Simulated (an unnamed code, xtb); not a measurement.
One start, two levels: F3Na3, start arrangement: octahedron, atoms in the order Na-F-Na-F-Na-F.

```xyz
6

Na     0.5031     1.0664     1.1224
F     -0.0856     1.1928    -1.0948
Na    -1.5396     0.2793     0.4246
F      0.0856    -1.1928     1.0948
Na     1.5396    -0.2793    -0.4246
F     -0.5031    -1.0664    -1.1224
```
Charge 0, spin multiplicity 1.

With GFN2-xTB as run in xtb the first stationary point (saddle of order 2, 123i, 44i cm⁻¹; C2v, probably held by the symmetry of the start) lies 101.1 kcal/mol below the start; after following the imaginary mode down by a further 21.1 kcal/mol, the atoms rearrange to a network that is planar, 9 bonds (3 F with 2 neighbours, 3 Na with 4 neighbours); point group D3h.

Task: What does B3LYP (VWN5)-D3(BJ)/def2-TZVP, restricted (unnamed code) give from the same start?

Result: A different structure: the first stationary point (minimum) lies 106.1 kcal/mol below the start; the network of the start is kept, and the end is three-dimensional, 8 bonds (1 F with 2 neighbours, 2 F with 3 neighbours, 1 Na with 2 neighbours, 2 Na with 3 neighbours); point group C2v.
Bond lengths (Å): Na1–F2 2.067, Na1–F4 2.067, F2–Na3 2.286, F2–Na5 2.286, Na3–F4 2.286, Na3–F6 2.069, F4–Na5 2.286, Na5–F6 2.069; angles (°): F2–Na1–F4 82.9, Na1–F2–Na3 92.1, Na1–F2–Na5 92.1, Na3–F2–Na5 67.4, F2–Na3–F4 73.5, F2–Na3–F6 96.7, F4–Na3–F6 96.7, Na1–F4–Na3 92.1, Na1–F4–Na5 92.1, Na3–F4–Na5 67.4, F2–Na5–F4 73.5, F2–Na5–F6 96.7, F4–Na5–F6 96.7, Na3–F6–Na5 75.6. B3LYP (VWN5)-D3(BJ): Another start of this set ends 11.0 kcal/mol lower at this level (planar, 9 bonds (3 F with 2 neighbours, 3 Na with 4 neighbours); D3h). Bonds are judged by distance (1.2 times the sum of covalent radii, 1.32 for bridging hydrogen, 1.5 where pieces are held stiffly; atoms across a flat four-ring of two O, N, S or halogen bridges, and doubly bridged s-block atoms, are not joined).
